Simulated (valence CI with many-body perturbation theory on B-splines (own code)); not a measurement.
Cm82+: calculated level list

Computed by configuration interaction combined with many-body perturbation theory (CI+MBPT): four valence electrons over a frozen Dirac-Fock core [Ne], a basis of 11 s, 11 p, 9 d, 7 f, 5 g, 2 h, 1 i functions for each j, with the one-electron correlation potential Σ1, the two-electron term Σ2, the three-electron term Σ3, Breit, model QED; selected CI, second order for the rest (own B-spline code, finite nucleus).

The last digits are not significant, and no measured levels were compared; by estimate large intervals hold to a few tenths of a per cent, small ones and those within an open d or f shell to about a per cent.

Levels 1 to 45 of 77, with energies above the lowest level, (3s^2 3p1/2^2) J=0. "Leading %" is the weight of the configuration and term that name the level; weights of strongly mixed levels are sums over their largest components and can fall short. In the jj column 3d3/2^4 stands for four electrons in 3d with j = 3/2.

```tsv
No.	Configuration	Term	J	E (× 10³ cm⁻¹)	Leading %	Second component	g	Leading jj
1	3s²3p²	³P	0	0.00	68	32 % 3s²3p² ¹S		3s^2 3p1/2^2 (100 %)
2	3s²3p²	³P	1	10352	100		1.479	3s^2 3p1/2 3p3/2 (100 %)
3	3s²3p²	¹D	2	10448	66	34 % 3s²3p² ³P	1.143	3s^2 3p1/2 3p3/2 (100 %)
4	3s3p³	³P°	2	12482	48	24 % 3s3p³ ⁵S°	1.477	3s 3p1/2^2 3p3/2 (97 %)
5	3s3p³	¹P°	1	12738	23	22 % 3s3p³ ³D°	1.032	3s 3p1/2^2 3p3/2 (72 %)
6	3s²3p3d	³F°	2	12823	74	19 % 3s²3p3d ¹D°	0.750	3s^2 3p1/2 3d3/2 (98 %)
7	3s²3p3d	³D°	1	13400	37	23 % 3s²3p3d ¹P°	0.904	3s^2 3p1/2 3d3/2 (72 %)
8	3s3p²3d	³D	1	15007	48	34 % 3s3p²3d ⁵F	0.459	3s 3p1/2^2 3d3/2 (100 %)
9	3s3p²3d	³D	2	15096	30	15 % 3s3p²3d ³F	1.091	3s 3p1/2^2 3d3/2 (99 %)
10	3s²3p3d	³P°	2	15228	47	35 % 3s²3p3d ³D°	1.270	3s^2 3p1/2 3d5/2 (99 %)
11	3s²3p3d	³F°	3	15255	47	30 % 3s²3p3d ¹F°	1.089	3s^2 3p1/2 3d5/2 (100 %)
12	3s3p²3d	³D	3	17361	38	17 % 3s3p²3d ⁵D	1.319	3s 3p1/2^2 3d5/2 (100 %)
13	3s3p²3d	³D	2	17525	26	24 % 3s3p²3d ³F	1.032	3s 3p1/2^2 3d5/2 (99 %)
14	3s²3p²	³P	2	20893	65	34 % 3s²3p² ¹D	1.306	3s^2 3p3/2^2 (99 %)
15	3s²3p²	¹S	0	21121	67	32 % 3s²3p² ³P		3s^2 3p3/2^2 (99 %)
16	3s3p³	³D°	2	22698	49	44 % 3s3p³ ⁵S°	1.509	3s 3p1/2 3p3/2^2 (94 %)
17	3s3p³	³D°	3	22922	95		1.298	3s 3p1/2 3p3/2^2 (95 %)
18	3s3p³	³P°	0	23013	78	21 % 3s²3p3d ³P°		3s 3p1/2 3p3/2^2 (78 %)
19	3s3p³	¹D°	2	23156	47	19 % 3s²3p3d ³D°	1.096	3s 3p1/2 3p3/2^2 (61 %)
20	3s3p³	³P°	1	23190	25	18 % 3s3p³ ³S°	1.236	3s 3p1/2 3p3/2^2 (70 %)
21	3s3p³	³P°	1	23353	34	27 % 3s3p³ ³S°	1.313	3s 3p1/2 3p3/2^2 (99 %)
22	3s²3p3d	³F°	3	23604	48	38 % 3s²3p3d ¹F°	1.059	3s^2 3p3/2 3d3/2 (95 %)
23	3s²3p3d	³P°	1	23725	38	28 % 3s²3p3d ³D°	1.123	3s^2 3p3/2 3d3/2 (70 %)
24	3s²3p3d	³P°	0	23726	78	21 % 3s3p³ ³P°		3s^2 3p3/2 3d3/2 (78 %)
25	3s²3p3d	³D°	2	23743	31	30 % 3s3p³ ¹D°	1.045	3s^2 3p3/2 3d3/2 (56 %)
26	3s3p²3d	⁵F	2	25042	35	15 % 3s3p²3d ³F	1.091	3s 3p1/2 3p3/2 3d3/2 (87 %)
27	3s3p²3d	⁵D	0	25097	77	14 % 3s3p²3d ³P		3s 3p1/2 3p3/2 3d3/2 (97 %)
28	3s3p²3d	⁵D	1	25120	48	24 % 3s3p²3d ⁵F	1.089	3s 3p1/2 3p3/2 3d3/2 (100 %)
29	3s3p²3d	⁵F	3	25187	40	36 % 3s3p²3d ³F	1.103	3s 3p1/2 3p3/2 3d3/2 (99 %)
30	3p⁴	³P	2	25365	34	17 % 3p⁴ ¹D	1.240	3p1/2^2 3p3/2^2 (51 %)
31	3s3p²3d	³G	4	25385	33	22 % 3s3p²3d ¹G	1.123	3s 3p1/2 3p3/2 3d3/2 (99 %)
32	3s²3p3d	³F°	4	25511	99		1.227	3s^2 3p3/2 3d5/2 (99 %)
33	3s3p²3d	³F	2	25524	50	11 % 3s²3d² ³F	0.902	3s 3p1/2 3p3/2 3d3/2 (84 %)
34	3p⁴	¹S	0	25543	39	21 % 3p⁴ ³P		3p1/2^2 3p3/2^2 (60 %)
35	3s3p²3d	³D	3	25632	29	20 % 3s3p²3d ¹F	1.153	3s 3p1/2 3p3/2 3d3/2 (99 %)
36	3s²3p3d	¹D°	2	25633	44	43 % 3s²3p3d ³P°	1.201	3s^2 3p3/2 3d5/2 (98 %)
37	3s3p²3d	³P	1	25688	27	21 % 3s3p²3d ⁵P	1.493	3s 3p1/2 3p3/2 3d3/2 (99 %)
38	3s3p²3d	³G	3	25718	35	20 % 3s3p²3d ³F	1.006	3s 3p1/2 3p3/2 3d3/2 (99 %)
39	3s3p²3d	³D	1	25732	47	12 % 3s3p²3d ¹P	0.902	3s 3p1/2 3p3/2 3d3/2 (99 %)
40	3s3p²3d	³D	2	25763	19	14 % 3s3p²3d ⁵P	1.270	3s 3p1/2 3p3/2 3d3/2 (81 %)
41	3s²3p3d	³D°	3	25848	67	30 % 3s²3p3d ¹F°	1.205	3s^2 3p3/2 3d5/2 (98 %)
42	3s²3p3d	¹P°	1	25977	61	27 % 3s²3p3d ³P°	1.067	3s^2 3p3/2 3d5/2 (98 %)
43	3s3p²3d	³F	2	26017	21	20 % 3s²3d² ³F	0.970	3s 3p1/2 3p3/2 3d3/2 (56 %)
44	3s3p²3d	³D	1	26060	37	26 % 3s3p²3d ¹P	0.989	3s 3p1/2 3p3/2 3d3/2 (99 %)
45	3s3p²3d	³P	0	26098	30	23 % 3s²3d² ³P		3s^2 3d3/2^2 (35 %)
```

The ionisation energy to 3s²3p ²P°1/2 of the next ion comes out as 12744 eV (NIST: 12740 ± 170 eV (theoretical)). All 77 levels together are meant to be complete up to 28996 × 10³ cm⁻¹.

Timing: the calculation behind this took 3.8 min of wall time on one thread of Arm Neoverse V1. The host was shared, so the time is rough.
